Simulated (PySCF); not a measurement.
C3H3FGeO2.
SMILES: `O=CC1=[C](F)[GeH2][O]1`

Torsions of this conformer, `[O:1]=[CH:2][C:3]1=[C:4]([F:5])[GeH2:6][O:7]1`: O1–C2–C3–C4 -1°.

The closed-shell ground state was solved at several levels (PySCF, density fitting, gas phase). The structure is a single PBE0-D3(BJ)/def2-SVP conformer in the gas phase; no vibrational or solvent corrections. Relativistic effects, spin–orbit coupling among them, are left out although an element past zinc is present.

```
           level  basis functions  total energy (Eh)  HOMO (eV)  LUMO (eV)  gap (eV)  dipole (D)
   PBE0/pcSseg-2              321         -2442.8824      -6.95      -2.18      4.77        4.32
   PBE0/def2-SVP              131         -2442.1560      -6.79      -1.99      4.80        4.17
  PBE0/def2-TZVP              252         -2442.8455      -6.90      -2.13      4.77        4.25
    PBE/pcSseg-1              158         -2442.4103      -5.67      -3.02      2.65        4.16
    PBE0/cc-pVTZ              265         -2442.8660      -6.84      -2.06      4.78        4.18
PBE0/aug-cc-pVDZ              201         -2442.7135      -6.91      -2.18      4.73        4.31
  B97-D/pcSseg-1              158         -2443.9205      -5.67      -2.95      2.72        4.22
    KT3/pcSseg-1              158         -2456.1290      -5.71      -2.95      2.76        4.15
     PBE0/STO-3G               51         -2413.9104      -3.07       1.75      4.82        3.36
```

Estimate the row for KT2/pcSseg-1, a basis of 158 functions; the other rows only guide the guess.

Total energy -2457.1653 Eh, HOMO -5.75 eV, LUMO -3.00 eV, gap 2.75 eV, dipole 4.16 D.

Over all these levels, which gives the widest orbital gap and which the narrowest?

PBE0/STO-3G (global hybrid, 25 % exact exchange) has the widest, 4.82 eV, and PBE/pcSseg-1 (GGA) the narrowest, 2.65 eV. Functional and basis both differ between the two, so the spread mixes both effects.

How much does the basis alone move the frontier levels among the 6 PBE0 rows?

The HOMO by 3.88 eV and the LUMO by 3.93 eV. By rising basis size (HOMO, LUMO in eV): STO-3G -3.07, 1.75; def2-SVP -6.79, -1.99; aug-cc-pVDZ -6.91, -2.18; def2-TZVP -6.90, -2.13; cc-pVTZ -6.84, -2.06; pcSseg-2 -6.95, -2.18.

How far do the dipole and the HOMO energy spread over the levels?

The dipole runs from 3.36 to 4.32 D (mean 4.13 D) and the HOMO from -6.95 to -3.07 eV.

The pairwise dispersion term of B97-D wasn't added to the energies; at a given geometry it leaves orbitals and properties as they are.

Time and hardware: 10 timed runs behind this (inputs of 10 atoms) needed 5.3 to 74 s of wall time each (median 23 s), on one thread of Arm Neoverse V2. Among them: PBE0/STO-3G NMR shielding, 5.3 s; PBE/pcSseg-1 NMR shielding, 23 s; KT2/pcSseg-1 NMR shielding, 23 s; KT3/pcSseg-1 NMR shielding, 23 s; PBE0/def2-TZVP NMR shielding, 46 s; PBE0/pcSseg-2 NMR shielding, 74 s. Each time covers all that its run computed. The hosts were shared, so the times are rough.
